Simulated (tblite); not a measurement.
Compound: C4H5BCl2.
Bonds: C1–C2 (double), C2–C3, C3–C4 (double), C3–B5, B5–Cl6, B5–Cl7. Hydrogens: H8, H9 on C1; H10 on C2; H11, H12 on C4.

Computed with GFN2-xTB (tblite), gas phase: L-BFGS steps from a force-field or distance-geometry start until the largest atomic force falls under 0.01 eV/Å.

Step 4: E = -583.5271 eV
```
atom  x, y, z in Å  |  force x, y, z in eV/Å
C1      1.9186   -0.3876   -0.3262   -0.261   0.059   0.073
C2      0.6530   -0.7510   -0.5065    0.377   0.170   0.043
C3     -0.5055   -0.0481    0.0698   -0.020  -0.081  -0.016
C4     -1.5786   -0.7900    0.3853   -0.106  -0.122   0.003
B5     -0.5436    1.5215    0.2537   -0.018  -0.356  -0.129
Cl6    -1.7336    2.2574    1.2570    0.039  -0.032   0.014
Cl7     0.4944    2.5449   -0.6485    0.063   0.066  -0.006
H8      2.1719    0.4662    0.2782    0.083   0.035  -0.052
H9      2.7336   -0.9419   -0.7553    0.024  -0.020   0.015
H10     0.4608   -1.6518   -1.0766   -0.218   0.074   0.040
H11    -1.6014   -1.8625    0.2352    0.043   0.163  -0.027
H12    -2.4685   -0.3578    0.8078   -0.007   0.044   0.043
```

Step 5: E = -583.5335 eV
```
atom  x, y, z in Å  |  force x, y, z in eV/Å
C1      1.9163   -0.3867   -0.3247    0.021   0.091   0.069
C2      0.6536   -0.7481   -0.5049    0.233   0.076   0.001
C3     -0.5063   -0.0501    0.0690    0.081  -0.050  -0.039
C4     -1.5778   -0.7885    0.3849   -0.271  -0.216   0.055
B5     -0.5449    1.5089    0.2484   -0.002  -0.052  -0.077
Cl6    -1.7284    2.2548    1.2545    0.019  -0.056   0.018
Cl7     0.4931    2.5446   -0.6454    0.059   0.021  -0.014
H8      2.1751    0.4689    0.2775    0.054  -0.003  -0.069
H9      2.7348   -0.9419   -0.7546   -0.067   0.028   0.052
H10     0.4547   -1.6463   -1.0738   -0.183   0.017   0.006
H11    -1.6004   -1.8594    0.2339    0.032   0.106  -0.025
H12    -2.4686   -0.3570    0.8091    0.023   0.037   0.023
```

Problem. Estimate the geometry and energy of step 6. (The exact step hangs on the optimiser's Hessian estimate; all steps are aligned on step 5, rigid shifts and turns removed.)

Solution. E = -583.5372 eV, largest force 0.120 eV/Å
```
atom  x, y, z in Å  |  force x, y, z in eV/Å
C1      1.9173   -0.3847   -0.3227    0.060   0.064   0.034
C2      0.6559   -0.7455   -0.5039    0.116   0.001  -0.018
C3     -0.5059   -0.0526    0.0679   -0.050  -0.107   0.013
C4     -1.5812   -0.7900    0.3855   -0.059  -0.056  -0.004
B5     -0.5459    1.5009    0.2436    0.008   0.101  -0.035
Cl6    -1.7241    2.2518    1.2526   -0.005  -0.062   0.026
Cl7     0.4927    2.5441   -0.6431    0.064  -0.001  -0.029
H8      2.1781    0.4708    0.2760    0.055   0.033  -0.033
H9      2.7340   -0.9411   -0.7529   -0.046   0.018   0.042
H10     0.4477   -1.6422   -1.0718   -0.120  -0.003  -0.006
H11    -1.5993   -1.8563    0.2325    0.001  -0.037  -0.028
H12    -2.4681   -0.3559    0.8103   -0.025   0.049   0.037
```

The energy changes by -0.0037 eV. The first-order estimate −F·Δx gives -0.0058 eV and the mean of the old and new forces, exact on a quadratic surface, -0.0037 eV. The step makes an angle of 50° with the force vector and moves no atom by more than 0.009 Å.

The cost below is that of the whole relaxation. Time: 0.38 s wall. Hardware: Arm Neoverse V1, one thread, shared host with 32 logical CPUs at a one-minute load of 32.
